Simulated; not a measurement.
Reactions of C$_{3}$H$_{5}$FO, SMILES `C=CC(O)F`.

Program: an electronic-structure code. Geometries: PBE0-D4/def2-TZVP. ΔE: electronic, gas phase. CCSD(T)/CBS is the MP2 limit (def2-TZVPP, def2-QZVPP) plus CCSD(T) − MP2 in def2-TZVPP, frozen cores. This one scheme is used for every species, atoms too. No spin–orbit coupling; open shells (•) take unrestricted orbitals. Spin–orbit coupling would lower the free atoms: a little for C, F, O. Each species was taken in one conformer, which may not be the lowest.

Task: Order these by ΔE at CCSD(T)/CBS, lowest first. (Estimate.)
A. `C=CC(O)F` + `O[SiH2]O` → `O[SiH2]OC(O)F` + `C=C`
B. `C=CC(O)F` → `CC1(F)CO1`
C. `C=CC(O)F` → 3 C• + F• + 5 H• + O•
D. `C=CC(O)F` + H₂ → `C=CCO` + H–F
E. `C=CC(O)F` + H₂S → `C=CC(F)S` + H₂O
F. `C=CC(O)F` + `[AlH2][CH2][SiH3]` → `C=[CH][AlH][CH2][SiH3]` + `OCF`
G. `C=CC(O)F` → `C/C(F)=C\O`

Result: D (-14.7 kcal/mol), F (-6.7 kcal/mol), E (-0.9 kcal/mol), A (+2.3 kcal/mol), G (+6.0 kcal/mol), B (+9.9 kcal/mol), C (+975.2 kcal/mol).

Largest T1 diagnostic: 0.012, for `O[SiH2]OC(O)F`.

Wall times of runs on species here: PBE0-D4/def2-TZVP vibrational analysis (10 runs), 0.15 to 97 s each. They ran on 2 to 4 threads of various AMD EPYC, Arm Neoverse and Intel Xeon processors (where recorded). Some shared hosts; development build.
